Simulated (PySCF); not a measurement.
Gas-phase reaction: 4 InH + C₄H₈ (1-butene) + 4 C₂H₆ → 4 In(CH₃)₃

Energies from PySCF, thermal terms from the rigid-rotor harmonic-oscillator model, ideal gas at 1 bar. S°(298 K) at PBE0/def2-TZVP differs from the NASA 1993 table for C₄H₈ (1-butene) (-15 J/mol/K); whether the harmonic model or the table's entry is off was not settled. † marks an energy on the PBE0/def2-TZVP geometry and frequencies. MP2 freezes the core. All species are closed-shell singlets. In: scalar-relativistic def2 core potential, no spin-orbit coupling. Methyl groups turn as free rotors in In(CH₃)₃. InH: computed as isolated molecules; such fragments, hydroxides, amides, oligomers or adducts are transient or little studied in the gas. MP2 isn't extrapolated to the basis-set limit; its ΔH°(298 K) is -134.2 kJ in def2-SVP and -266.0 kJ in def2-TZVPP. The harmonic model lacks anharmonicity and excited electronic states, which grow with temperature; levels with a mode under 35 cm⁻¹ are left out. Internal rotation in C₄H₈ (1-butene), C₂H₆ is treated as a harmonic vibration of one conformer, which makes the entropy rough. Soft modes under 120 cm⁻¹ make the harmonic entropy rough for In(CH₃)₃.

ΔH° and ΔS° at 298 K: HF/def2-TZVP† 51 kJ, -550 J/K; M06-2X/def2-TZVP† -185 kJ, -550 J/K; MP2/def2-SVP† -134 kJ, -550 J/K; MP2/def2-TZVPP† -266 kJ, -550 J/K.

Problem. With the heat capacities included, give log10 K (1 bar) at 500, 800, 1200, 1600, 2500 K from HF/def2-TZVP†, M06-2X/def2-TZVP†, MP2/def2-SVP†, MP2/def2-TZVPP†.

Solution. 
```json
[
 {"T (K)": "500", "HF/def2-TZVP†": "-33.7", "M06-2X/def2-TZVP†": "-9.1", "MP2/def2-SVP†": "-14.4", "MP2/def2-TZVPP†": "-0.6"},
 {"T (K)": "800", "HF/def2-TZVP†": "-31.0", "M06-2X/def2-TZVP†": "-15.6", "MP2/def2-SVP†": "-19.0", "MP2/def2-TZVPP†": "-10.4"},
 {"T (K)": "1200", "HF/def2-TZVP†": "-29.3", "M06-2X/def2-TZVP†": "-19.0", "MP2/def2-SVP†": "-21.3", "MP2/def2-TZVPP†": "-15.5"},
 {"T (K)": "1600", "HF/def2-TZVP†": "-28.4", "M06-2X/def2-TZVP†": "-20.7", "MP2/def2-SVP†": "-22.3", "MP2/def2-TZVPP†": "-18.0"},
 {"T (K)": "2500", "HF/def2-TZVP†": "-27.2", "M06-2X/def2-TZVP†": "-22.3", "MP2/def2-SVP†": "-23.4", "MP2/def2-TZVPP†": "-20.6"}
]
```
